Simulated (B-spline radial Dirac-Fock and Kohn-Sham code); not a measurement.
# X-ray scattering factor of Lr²¹⁺

System: Lr²¹⁺ in the configuration 1s2 2s2 2p6 3s2 3p6 3d10 4s2 4p6 4d10 4f14 5s2 5p6 5d10 5f2 6s2.

Input of the calculation (task.json; shells as n, l, electrons):

```json
{"items": [{
  "Z": 103,
  "q": 21,
  "cfg": [[1, 0, 2], [2, 0, 2], [2, 1, 6], [3, 0, 2], [3, 1, 6], [3, 2, 10], [4, 0, 2], [4, 1, 6], [4, 2, 10], [4, 3, 14], [5, 0, 2], [5, 1, 6], [5, 2, 10], [5, 3, 2], [6, 0, 2]],
  "A": 266,
  "rrms": 5.9465,
  "do": ["scatter"],
  "s": [0.0, 0.05, 0.1, 0.15, 0.2, 0.25, 0.3, 0.35, 0.4, 0.45, 0.5, 0.6, 0.7, 0.8, 0.9, 1.0, 1.1, 1.2, 1.4, 1.6, 1.8, 2.0, 2.5, 3.0, 3.5, 4.0, 5.0, 6.0],
  "pz": [0, 0.1, 0.2, 0.3, 0.4, 0.5, 0.6, 0.8, 1.0, 1.2, 1.4, 1.6, 1.8, 2.0, 2.5, 3.0, 4.0, 5.0, 7.0, 10.0, 15.0, 20.0, 30.0, 40.0, 60.0, 100.0],
  "hv_scatter": [8047.8, 10000, 20000, 30000, 50000, 200000, 500000, 1000000]
}]}
```

Run with: `python xray_run.py task.json out`

These are calculated numbers from a radial B-spline solver; the model is Dirac-Fock densities. f₀ is the Fourier transform of the spherical electron density, S the Waller-Hartree incoherent function, and s = sin θ/λ.

```
s (Å⁻¹)      f₀       S
      0  82.000   0.000
   0.05  81.733   0.250
    0.1  80.944   0.972
   0.15  79.665   2.092
    0.2  77.948   3.504
   0.25  75.859   5.099
    0.3  73.473   6.780
   0.35  70.869   8.478
    0.4  68.126  10.154
   0.45  65.316  11.794
    0.5  62.503  13.400
    0.6  57.068  16.530
    0.7  52.104  19.564
    0.8  47.730  22.475
    0.9  43.944  25.238
      1  40.677  27.857
    1.1  37.835  30.343
    1.2  35.327  32.692
    1.4  31.018  36.908
    1.6  27.351  40.445
    1.8  24.171  43.442
      2  21.449  46.087
    2.5  16.614  51.828
      3  13.937  56.730
    3.5  12.231  60.778
      4  10.760  63.932
      5   8.085  68.292
      6   6.235  71.244
```

f₀ starts at the number of electrons, 82, and has fallen to half at s ≈ 0.99 Å⁻¹. The sum of ⟨r²⟩ over the electrons is 14.53 bohr².
